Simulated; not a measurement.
The numbers below are computed, except where a source is named.
Species: the argon ion Ar2+. Configuration: [Ne] 3s2 3p4.

Code: a radial shooting solver on a logarithmic mesh with Libxc functionals. Model: non-relativistic Kohn-Sham, SCAN, spin-polarised, spherical densities, point nucleus; open shells are filled with parallel spins first; meta-GGA in the generalised Kohn-Sham scheme.

Energy parts (eV):
| part | energy |
|---|---|
| total | -14312.573 |
| kinetic | 14298.043 |
| electron-nucleus | -33612.190 |
| Hartree | 5820.902 |
| exchange-correlation | -819.329 |

Orbitals (lengths in bohr, moments of r in powers of bohr; <r^-3> diverges for s and p1/2; r(max) is where P^2 peaks):
orbital,occ.,eigenvalue (eV),<r^2>,<r^4>,<r^-3>,r(max)
1s up,1,-3153.210,0.009993,0.0002573,-,0.05656
1s down,1,-3152.546,0.009990,0.0002571,-,0.05655
2s up,1,-330.5725,0.2037,0.07443,-,0.3397
2s down,1,-330.2164,0.2035,0.07394,-,0.3400
2p up,3,-263.6999,0.1757,0.06541,125.5,0.2815
2p down,3,-262.9798,0.1756,0.06492,125.2,0.2819
3s up,1,-52.9046,2.039,6.611,-,1.154
3s down,1,-49.4603,2.089,7.014,-,1.158
3p up,3,-37.1828,2.470,10.22,12.45,1.230
3p down,1,-33.9174,2.571,11.30,12.10,1.235

The highest occupied level is 3p down at -33.917 eV. Spin moment in Bohr magnetons: 2. Summed over all electrons, <r^2> = 15.59 bohr^2, which gives a Langevin (diamagnetic) susceptibility term of -12.3 x 10^-6 cm^3/mol. The density falls to 0.001 e/bohr^3 at r = 3.17 bohr. The electron density at the nucleus is 3845 e/bohr^3. The spin density at the nucleus is 0.2929 e/bohr^3 (1s -0.4590, 2s 0.3898, 3s 0.3621), a Fermi contact field of 15.4 T.

Time and hardware: the run behind this took 0.18 s (wall time) on one thread (processor not recorded).
